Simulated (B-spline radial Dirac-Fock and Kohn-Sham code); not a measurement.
Model: multi-electron Dirac-Fock with separately optimised hole states, Breit and Lamb-shift corrections added in first order. Program: a radial atomic solver. Free neutral atoms.

Problem. Order these X-ray lines by photon energy, lowest first.
A. Pb Mζ2
B. Pu Mα2
C. In Lβ7
D. I Lβ3
E. Ir Mα1
F. Th Mζ2

Solution. A (1816.8 eV), E (1982.5 eV), F (2315.5 eV), B (3341.0 eV), C (3729.0 eV), D (4317.2 eV).

Values without a named source are computed, but for edge energies of neutral atoms, which are taken from tables.
